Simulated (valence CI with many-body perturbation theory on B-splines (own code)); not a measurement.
Level structure of Ds104+

Computed by relativistic CI+MBPT: four valence electrons over a frozen Dirac-Fock core [He], a basis of 11 s, 11 p, 9 d, 7 f, 5 g, 2 h, 1 i functions for each j, with the one-electron correlation potential Σ1, the two-electron term Σ2, the three-electron term Σ3, Breit, model QED; selected CI, second order for the rest (own B-spline code, finite nucleus).

No measured spectrum was set against this ion. As an estimate, large intervals hold to a few tenths of a per cent, small ones and those within an open d or f shell to about a per cent. Among the levels kept, up to 260 cm⁻¹ of a level comes from second order outside the variational space, and about a tenth of that is noise between levels of different J, which matters for small intervals.

Levels 1 to 39 of 39, with energies above the lowest level, (2s^2 2p1/2^2) J=0. "Leading %" is the weight of the configuration and term that name the level; weights of strongly mixed levels are sums over their largest components and can fall short. In the jj column 3d3/2^4 stands for four electrons in 3d with j = 3/2. Lifetimes count E1, E2, E3, M1 and M2 decay at the calculated energies, and are blank where another channel may lead or the interval is too uncertain; long ones can be off by a factor of two.

| No. | Configuration | Term | J | E (eV) | Leading % | Lifetime | Leading jj |
| --- | --- | --- | --- | --- | --- | --- | --- |
| 1 | 2s2.2p2 | 3P | 0 | 0 | 67 |  | 2s^2 2p1/2^2 (100 %) |
| 2 | 2s2.2p2 | 3P | 1 | 10136 | 100 | 187 fs | 2s^2 2p1/2 2p3/2 (100 %) |
| 3 | 2s2.2p2 | 1D | 2 | 10146 | 66 | 5.62 ps | 2s^2 2p1/2 2p3/2 (100 %) |
| 4 | 2s.2p3 | 3P° | 2 | 10687 | 50 | 9.12 ps | 2s 2p1/2^2 2p3/2 (100 %) |
| 5 | 2s.2p3 | 1P° | 1 | 10848 | 33 | 1.00 fs | 2s 2p1/2^2 2p3/2 (100 %) |
| 6 | 2s2.2p2 | 3P | 2 | 20402 | 66 | 55.6 fs | 2s^2 2p3/2^2 (99 %) |
| 7 | 2s2.2p2 | 1S | 0 | 20519 | 66 | 54.0 fs | 2s^2 2p3/2^2 (99 %) |
| 8 | 2s.2p3 | 5S° | 2 | 20805 | 51 | 3.96 fs | 2s 2p1/2 2p3/2^2 (100 %) |
| 9 | 2s.2p3 | 3D° | 3 | 20842 | 100 | 4.20 fs | 2s 2p1/2 2p3/2^2 (100 %) |
| 10 | 2s.2p3 | 3P° | 0 | 20995 | 100 | 1.31 fs | 2s 2p1/2 2p3/2^2 (100 %) |
| 11 | 2s.2p3 | 1D° | 2 | 21028 | 74 | 668 as | 2s 2p1/2 2p3/2^2 (100 %) |
| 12 | 2s.2p3 | 3S° | 1 | 21031 | 52 | 674 as | 2s 2p1/2 2p3/2^2 (100 %) |
| 13 | 2s.2p3 | 3P° | 1 | 21036 | 63 | 1.21 fs | 2s 2p1/2 2p3/2^2 (100 %) |
| 14 | 2p4 | 3P | 2 | 21612 | 66 | 682 as | 2p1/2^2 2p3/2^2 (99 %) |
| 15 | 2p4 | 1S | 0 | 21731 | 66 | 659 as | 2p1/2^2 2p3/2^2 (99 %) |
| 16 | 2s2.2p.3s | 3P° | 0 | 28902 | 100 | 494 as | 2s^2 2p1/2 3s (100 %) |
| 17 | 2s2.2p.3s | 3P° | 1 | 28904 | 67 | 433 as | 2s^2 2p1/2 3s (100 %) |
| 18 | 2s2.2p.3p | 3D | 1 | 29047 | 74 | 30.5 fs | 2s^2 2p1/2 3p1/2 (100 %) |
| 19 | 2s2.2p.3p | 3P | 0 | 29163 | 66 | 14.2 fs | 2s^2 2p1/2 3p1/2 (98 %) |
| 20 | 2s.2p2.3s | 5P | 1 | 29424 | 38 | 493 as | 2s 2p1/2^2 3s (100 %) |
| 21 | 2s.2p2.3s | 3P | 0 | 29510 | 66 | 519 as | 2s 2p1/2^2 3s (98 %) |
| 22 | 2s.2p2.3p | 3P° | 1 | 29590 | 33 | 281 as | 2s 2p1/2^2 3p1/2 (100 %) |
| 23 | 2s.2p2.3p | 3P° | 0 | 29598 | 55 | 25.1 fs | 2s 2p1/2^2 3p1/2 (100 %) |
| 24 | 2s.2p3 | 3P° | 2 | 31194 | 50 | 1.33 fs | 2s 2p3/2^3 (100 %) |
| 25 | 2s.2p3 | 1P° | 1 | 31355 | 34 | 558 as | 2s 2p3/2^3 (100 %) |
| 26 | 2p4 | 3P | 1 | 31832 | 100 | 444 as | 2p1/2 2p3/2^3 (100 %) |
| 27 | 2p4 | 1D | 2 | 31841 | 67 | 448 as | 2p1/2 2p3/2^3 (100 %) |
| 28 | 2s2.2p.3p | 3D | 2 | 32090 | 50 | 6.42 fs | 2s^2 2p1/2 3p3/2 (100 %) |
| 29 | 2s2.2p.3p | 3P | 1 | 32093 | 50 | 6.94 fs | 2s^2 2p1/2 3p3/2 (100 %) |
| 30 | 2s2.2p.3d | 3F° | 2 | 32196 | 75 | 702 as | 2s^2 2p1/2 3d3/2 (100 %) |
| 31 | 2s2.2p.3d | 3D° | 1 | 32223 | 50 | 76.4 as | 2s^2 2p1/2 3d3/2 (100 %) |
| 32 | 2s.2p2.3p | 3P° | 2 | 32613 | 38 | 5.58 fs | 2s 2p1/2^2 3p3/2 (99 %) |
| 33 | 2s.2p2.3p | 3D° | 1 | 32630 | 28 | 655 as | 2s 2p1/2^2 3p3/2 (100 %) |
| 34 | 2s.2p2.3d | 3D | 1 | 32723 | 49 | 731 as | 2s 2p1/2^2 3d3/2 (100 %) |
| 35 | 2s.2p2.3d | 3D | 2 | 32724 | 30 | 637 as | 2s 2p1/2^2 3d3/2 (100 %) |
| 36 | 2s2.2p.3d | 3F° | 3 | 32832 | 45 | 127 as | 2s^2 2p1/2 3d5/2 (100 %) |
| 37 | 2s2.2p.3d | 3P° | 2 | 32832 | 48 | 126 as | 2s^2 2p1/2 3d5/2 (100 %) |
| 38 | 2s.2p2.3d | 3D | 3 | 33343 | 40 | 127 as | 2s 2p1/2^2 3d5/2 (100 %) |
| 39 | 2s.2p2.3d | 3D | 2 | 33367 | 27 | 125 as | 2s 2p1/2^2 3d5/2 (100 %) |

The ionisation energy to 2s2.2p 2P°_1/2 of the next ion comes out as 49822 eV (NIST: 49800 ± 600 eV (theoretical)). All 39 levels together are meant to be complete up to 37853 eV.

Run time: the run behind this took 3.1 min of wall time on one thread of Arm Neoverse V1. The host was shared, so the time is rough.
